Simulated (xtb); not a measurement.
The aim was a calculation of C2H6In, doublet, geometry from GFN2-xTB (such geometries of metal compounds can be far from the true shape) (the spin is typed, not shown lowest) with GFN2-xTB in xtb.

xtb was given this input:
```
$ xtb mol.xyz --gfn 2 --uhf 1 --json

# file mol.xyz
9

In     0.22209102     0.00252529     0.26012453
C      0.99515327     0.27581596    -1.99153319
H      1.69127446    -0.51623116    -2.25950421
H      1.47249947     1.24515471    -2.11914099
H      0.10558994     0.21511946    -2.61559874
C     -2.11912037    -0.28868504     0.67609886
H     -2.43430131    -1.17463738     0.12790984
H     -2.62698284     0.58874743     0.27981532
H     -2.34673709    -0.40467801     1.73302269

# file .CHRG
1
```

Output, abridged:

```
   ID    Z sym.   atoms
    1   49 In     1
    2    6 C      2, 6
    3    1 H      3-5, 7-9

           -------------------------------------------------
          |                Calculation Setup                |
           -------------------------------------------------

           -------------------------------------------------
          |                 G F N 2 - x T B                 |
           -------------------------------------------------

          ...................................................
          :                      SETUP                      :
          :.................................................:
          :  # basis functions                  24          :
          :  # atomic orbitals                  23          :
          :  # shells                           13          :
          :  # electrons                        16          :
          :  max. iterations                   250          :
          :  Hamiltonian                  GFN2-xTB          :
          :  restarted?                      false          :
          :  GBSA solvation                  false          :
          :  PC potential                    false          :
          :  electronic temp.          300.0000000     K    :
          :  accuracy                    1.0000000          :
          :  -> integral cutoff          0.2500000E+02      :
          :  -> integral neglect         0.1000000E-07      :
          :  -> SCF convergence          0.1000000E-05 Eh   :
          :  -> wf. convergence          0.1000000E-03 e    :
          :  Broyden damping             0.4000000          :
          :  net charge                          1          :
          :  unpaired electrons                  1          :
          ...................................................

 iter      E             dE          RMSdq      gap      omega  full diag
   1     -8.1397801 -0.813978E+01  0.206E+01    1.37       0.0  T
   2     -8.1702434 -0.304633E-01  0.726E+00    1.38       1.0  T
   3     -8.1714529 -0.120957E-02  0.489E+00    1.30       1.0  T
   4     -8.1643485  0.710445E-02  0.116E+00    1.32       1.0  T
   5     -8.1431471  0.212014E-01  0.176E+00    1.37       1.0  T
   6     -8.1729072 -0.297601E-01  0.321E-01    1.33       1.0  T
   7     -8.1729066  0.639494E-06  0.228E-01    1.33       1.0  T
   8     -8.1729125 -0.590873E-05  0.221E-02    1.33       1.5  T
   9     -8.1729129 -0.382131E-06  0.555E-03    1.33       6.0  T
[...]
         :: total energy              -8.067821747196 Eh    ::
[...]
     3   1 H        0.925     0.137     1.484     1.905
     4   1 H        0.925     0.137     1.486     1.907
     5   1 H        0.925     0.121     1.601     1.979
     6   6 C        3.549    -0.161    24.780     7.279
     7   1 H        0.925     0.125     1.572     1.961
     8   1 H        0.925     0.125     1.572     1.960
     9   1 H        0.925     0.143     1.437     1.874

 Mol. C6AA /au·bohr⁶  :       1289.661907
 Mol. C8AA /au·bohr⁸  :      94587.195367
 Mol. α(0) /au        :         69.407394

Wiberg/Mayer (AO) data.
largest (>0.10) Wiberg bond orders for each atom

 ---------------------------------------------------------------------------
     #   Z sym  total        # sym  WBO       # sym  WBO       # sym  WBO
 ---------------------------------------------------------------------------
     1  49 In   1.517 --     2 C    0.630     6 C    0.629
     2   6 C    3.951 --     5 H    0.939     4 H    0.931     3 H    0.931
                             1 In   0.630     6 C    0.503
     3   1 H    0.981 --     2 C    0.931
     4   1 H    0.981 --     2 C    0.931
     5   1 H    0.985 --     2 C    0.939
     6   6 C    3.951 --     7 H    0.937     8 H    0.937     9 H    0.928
                             1 In   0.629     2 C    0.503
     7   1 H    0.984 --     6 C    0.937
     8   1 H    0.984 --     6 C    0.937
     9   1 H    0.979 --     6 C    0.928
 ---------------------------------------------------------------------------

Topologies differ in total number of bonds
Writing topology from bond orders to xtbtopo.mol

molecular dipole:
                 x           y           z       tot (Debye)
 q only:       -0.427      -0.005      -0.502
   full:       -0.172      -0.002      -0.205       0.680
molecular quadrupole (traceless):
                xx          xy          yy          xz          yz          zz
 q only:        3.715       1.562      -5.717      -5.977      -1.325       2.002
  q+dip:        4.173       1.710      -6.657      -5.878      -1.436       2.484
   full:        2.422       0.981      -3.928      -3.192      -0.820       1.506

           -------------------------------------------------
          | TOTAL ENERGY               -8.067821747196 Eh   |
          | GRADIENT NORM               0.033288197799 Eh/α |
          | HOMO-LUMO GAP               1.327448176884 eV   |
           -------------------------------------------------

normal termination of xtb
```

**Question.** What went wrong, and how is it mended?

**Answer.** A .CHRG file left from another job sets the charge, as no --chrg was typed. The run ends without an error, but with the wrong result: -8.06782 Eh against -8.48199 Eh for the correct input (259.9 kcal/mol). Signs: gap 1.33 eV in place of 3.86 eV; gradient norm 0.033 Eh/bohr in place of 0.000 Eh/bohr. Mend: delete the file or type --chrg.
```diff
-$ xtb mol.xyz --gfn 2 --uhf 1 --json
+$ xtb mol.xyz --gfn 2 --chrg 0 --uhf 1 --json
-# file .CHRG
-1
-
```
